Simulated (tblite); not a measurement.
Species: C4H11Al2BrF2.
Atom-mapped SMILES: `[CH3:1][C:2]([CH3:3])([CH3:4])[Al@H-:5]1[F+:6][Al@@H-:7]([Br:8])[F+:9]1` (hydrogens: H10, H11, H12 on C1; H13, H14, H15 on C3; H16, H17, H18 on C4; H19 on Al5; H20 on Al7)

Computed with GFN2-xTB (tblite), gas phase: L-BFGS steps from a force-field or distance-geometry start until the largest atomic force falls under 0.01 eV/Å.

Step 57: E = -820.1138 eV
```
atom  x, y, z in Å  |  force x, y, z in eV/Å
C1     -0.5972    0.8526   -1.7295    0.035   0.088  -0.041
C2     -0.8756    0.0231   -0.4622    0.022   0.055  -0.066
C3     -1.9938    0.7099    0.3511    0.025  -0.058  -0.002
C4     -1.2899   -1.3859   -0.9131    0.005  -0.003   0.032
Al5     0.6371    0.1565    0.8552   -0.017  -0.002  -0.144
F6      1.8241   -1.2453    0.9454   -0.007  -0.014   0.061
Al7     3.3789   -0.3201    0.7202    0.016  -0.019  -0.004
Br8     4.8406   -1.2231   -0.7084   -0.010   0.022  -0.006
F9      2.2102    0.9216    0.1634    0.016   0.005  -0.050
H10    -0.3578    1.8816   -1.4659    0.057   0.091   0.042
H11     0.2433    0.4441   -2.2921    0.016  -0.038   0.006
H12    -1.4680    0.8719   -2.3873   -0.011  -0.053   0.010
H13    -1.5497    1.2605    1.1951   -0.113   0.035  -0.122
H14    -2.6754   -0.0283    0.7707    0.004   0.070  -0.004
H15    -2.5664    1.4134   -0.2573    0.027  -0.129   0.125
H16    -2.1166   -1.3494   -1.6236   -0.028   0.022   0.024
H17    -0.4510   -1.8891   -1.3958    0.002   0.006  -0.029
H18    -1.5916   -1.9866   -0.0582   -0.041  -0.063   0.051
H19     0.6022    0.7786    2.2444   -0.007  -0.004   0.105
H20     3.7916    0.1246    2.1031    0.007  -0.010   0.010
```

Step 58: E = -820.1157 eV
```
atom  x, y, z in Å  |  force x, y, z in eV/Å
C1     -0.5910    0.8528   -1.7208    0.030   0.085  -0.079
C2     -0.8716    0.0263   -0.4557   -0.078  -0.020  -0.109
C3     -1.9961    0.7107    0.3508    0.131  -0.093  -0.076
C4     -1.2863   -1.3823   -0.9120    0.006  -0.011   0.059
Al5     0.6416    0.1554    0.8473   -0.018   0.037   0.017
F6      1.8191   -1.2502    0.9485    0.006   0.009   0.028
Al7     3.3713   -0.3206    0.7152    0.040  -0.065  -0.045
Br8     4.8362   -1.2202   -0.7113   -0.008   0.017  -0.014
F9      2.2111    0.9255    0.1615   -0.002  -0.005  -0.072
H10    -0.3435    1.8784   -1.4603    0.080   0.161   0.060
H11     0.2423    0.4345   -2.2840    0.070  -0.041  -0.030
H12    -1.4617    0.8784   -2.3760   -0.058  -0.051  -0.026
H13    -1.5687    1.2793    1.1836    0.006   0.073   0.011
H14    -2.6655   -0.0284    0.7726   -0.116  -0.067   0.090
H15    -2.5739    1.3979   -0.2607   -0.077  -0.021  -0.024
H16    -2.1184   -1.3511   -1.6144   -0.060   0.064  -0.002
H17    -0.4535   -1.8835   -1.4034    0.068   0.006  -0.056
H18    -1.5774   -1.9908   -0.0608   -0.064  -0.075   0.115
H19     0.6024    0.7801    2.2398    0.004  -0.022   0.062
H20     3.7785    0.1184    2.0949    0.040   0.018   0.092
```

Step 59: E = -820.1169 eV
```
atom  x, y, z in Å  |  force x, y, z in eV/Å
C1     -0.5818    0.8591   -1.7105    0.026   0.070  -0.087
C2     -0.8689    0.0267   -0.4525   -0.152  -0.069  -0.119
C3     -1.9954    0.7101    0.3481   -0.093   0.012   0.079
C4     -1.2736   -1.3841   -0.9130   -0.017  -0.097   0.003
Al5     0.6314    0.1568    0.8546    0.002   0.091   0.152
F6      1.7983   -1.2511    0.9307    0.029   0.028   0.033
Al7     3.3553   -0.3215    0.7005    0.050  -0.083  -0.052
Br8     4.7985   -1.2329   -0.7416   -0.017   0.030  -0.013
F9      2.2027    0.9460    0.1865    0.009  -0.036  -0.084
H10    -0.3379    1.8822   -1.4386    0.087   0.176   0.042
H11     0.2541    0.4431   -2.2708    0.088  -0.032  -0.038
H12    -1.4483    0.8870   -2.3703   -0.071  -0.038  -0.038
H13    -1.5584    1.3576    1.1326   -0.171  -0.155  -0.235
H14    -2.6204   -0.0406    0.8435    0.115   0.249  -0.062
H15    -2.6286    1.3373   -0.2920    0.089  -0.227   0.202
H16    -2.0837   -1.3616   -1.6476    0.042   0.077   0.098
H17    -0.4210   -1.8916   -1.3728   -0.035   0.060  -0.009
H18    -1.5944   -1.9888   -0.0658   -0.035  -0.010   0.032
H19     0.5896    0.7923    2.2494    0.010  -0.069  -0.011
H20     3.7773    0.0849    2.0846    0.044   0.023   0.106
```

Step 60: E = -820.1216 eV
```
atom  x, y, z in Å  |  force x, y, z in eV/Å
C1     -0.5879    0.8589   -1.7213    0.023   0.049  -0.047
C2     -0.8716    0.0258   -0.4600   -0.060  -0.039  -0.048
C3     -1.9935    0.7075    0.3490   -0.019  -0.047   0.003
C4     -1.2824   -1.3854   -0.9111   -0.020  -0.078  -0.010
Al5     0.6350    0.1583    0.8494    0.009   0.055   0.080
F6      1.8108   -1.2486    0.9407    0.018   0.022   0.035
Al7     3.3667   -0.3211    0.7103    0.024  -0.055  -0.015
Br8     4.8221   -1.2260   -0.7227   -0.008   0.022  -0.016
F9      2.2072    0.9333    0.1697    0.010  -0.022  -0.062
H10    -0.3428    1.8848   -1.4497    0.051   0.083   0.011
H11     0.2491    0.4418   -2.2820    0.044  -0.009  -0.015
H12    -1.4577    0.8807   -2.3790   -0.027  -0.016  -0.016
H13    -1.5590    1.3050    1.1624   -0.050   0.006  -0.059
H14    -2.6517   -0.0322    0.8019    0.029   0.055   0.012
H15    -2.5936    1.3745   -0.2690   -0.032  -0.080   0.029
H16    -2.1060   -1.3558   -1.6297    0.035   0.042   0.079
H17    -0.4383   -1.8903   -1.3886   -0.048   0.042   0.002
H18    -1.5906   -1.9903   -0.0575   -0.007   0.014  -0.011
H19     0.5960    0.7839    2.2483    0.003  -0.054  -0.011
H20     3.7829    0.1058    2.0939    0.026   0.010   0.056
```

Q: Estimate the geometry and energy of step 61. (The exact step hangs on the optimiser's Hessian estimate; all steps are aligned on step 60, rigid shifts and turns removed.)

A: E = -820.1240 eV, largest force 0.094 eV/Å
```
atom  x, y, z in Å  |  force x, y, z in eV/Å
C1     -0.5830    0.8607   -1.7175    0.015   0.027  -0.029
C2     -0.8723    0.0251   -0.4584   -0.034  -0.026  -0.023
C3     -1.9957    0.7071    0.3476   -0.021  -0.024  -0.011
C4     -1.2794   -1.3871   -0.9103   -0.010  -0.023   0.003
Al5     0.6327    0.1595    0.8531    0.010   0.053   0.070
F6      1.8061   -1.2500    0.9345    0.019   0.030   0.038
Al7     3.3628   -0.3223    0.7047    0.006  -0.047   0.006
Br8     4.8162   -1.2270   -0.7288    0.003   0.017  -0.025
F9      2.2045    0.9355    0.1708    0.011  -0.027  -0.063
H10    -0.3317    1.8847   -1.4423    0.041   0.064   0.002
H11     0.2515    0.4387   -2.2784    0.043   0.001  -0.016
H12    -1.4532    0.8873   -2.3743   -0.023  -0.005  -0.024
H13    -1.5639    1.3214    1.1501   -0.042  -0.009  -0.062
H14    -2.6445   -0.0321    0.8133    0.021   0.040   0.023
H15    -2.6054    1.3604   -0.2760   -0.033  -0.084   0.025
H16    -2.1023   -1.3590   -1.6266   -0.015   0.044   0.036
H17    -0.4352   -1.8870   -1.3891   -0.008   0.018  -0.016
H18    -1.5844   -1.9941   -0.0586   -0.016  -0.001   0.025
H19     0.5962    0.7893    2.2497    0.003  -0.058  -0.008
H20     3.7758    0.0996    2.0914    0.030   0.007   0.049
```

The energy changes by -0.0024 eV. The first-order estimate −F·Δx gives -0.0028 eV and the mean of the old and new forces, exact on a quadratic surface, -0.0024 eV. The step makes an angle of 78° with the force vector and moves no atom by more than 0.021 Å.

What follows is the cost of the whole relaxation. On one thread, Arm Neoverse N1 (aarch64), shared host, this took 2.8 s.
